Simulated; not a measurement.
The numbers below are computed, except where a source is named.
Cl, configuration [Ne] 3s2 3p4 4s1 (not the ground configuration). Level of theory: scalar-relativistic Kohn-Sham, B86b exchange with PBE correlation, spin-polarised, spherical densities, point nucleus; open shells are filled with parallel spins first (a radial shooting solver on a logarithmic mesh with Libxc functionals).

Local quantities along the radius. ELF = 1/(1 + alpha^2) is the electron localisation function; alpha = (tau - tau_W)/tau_unif compares the Pauli kinetic energy density with that of the uniform gas (summed over spins); -r V(r) is the screened charge that the Kohn-Sham potential of spin up presents (atomic units). tau is taken from the large components.

r (bohr)	ELF	alpha	-r V(r)
0.005244	1.000	0.01179	16.77
0.006938	1.000	0.01264	16.69
0.009254	1.000	0.01399	16.57
0.01234	1.000	0.01608	16.41
0.01646	1.000	0.01945	16.20
0.02178	0.999	0.02493	15.94
0.02905	0.999	0.03508	15.58
0.03875	0.997	0.05539	15.13
0.05168	0.990	0.1014	14.56
0.06893	0.953	0.2213	13.86
0.0912	0.768	0.5497	13.05
0.1216	0.359	1.337	12.07
0.1622	0.240	1.780	10.93
0.2164	0.489	1.023	9.750
0.2863	0.780	0.5316	8.514
0.3819	0.862	0.4006	7.199
0.5093	0.766	0.5524	5.944
0.6793	0.225	1.853	4.792
0.906	0.146	2.422	3.756
1.199	0.727	0.6122	3.053
1.599	0.865	0.3947	2.285
2.133	0.709	0.6413	1.621
2.844	0.211	1.935	1.132
3.763	0.147	2.411	0.8134
5.019	0.864	0.3961	0.7943
6.695	0.998	0.04525	0.5825
8.929	1.000	0.005123	0.4425
11.91	1.000	0.0004628	0.3203
15.76	1.000	0.00003096	0.1702

On this mesh the ELF has minima near r = 0.16, 0.78, 3.3 bohr, which separate the shells, and maxima near 0.38 (0.86), 1.6 (0.87).

Self-consistent cycle (total energy in hartree, residual of the potential): 1: -461.220272, 1e+00; 2: -461.254645, 9e-01; 3: -461.283973, 4e-02; 4: -461.284148, 5e-03; 5: -461.284144, 8e-04; 6: -461.284144, 9e-05; 7: -461.284144, 1e-04; 8: -461.284144, 7e-06; 9: -461.284144, 5e-07; 10: -461.284144, 2e-07; 11: -461.284144, 8e-08; 12: -461.284144, 9e-09; 13: -461.284144, 1e-09.

Time and hardware: the run behind this needed 0.13 s on one thread of Arm Neoverse V2. The host was shared with other jobs.
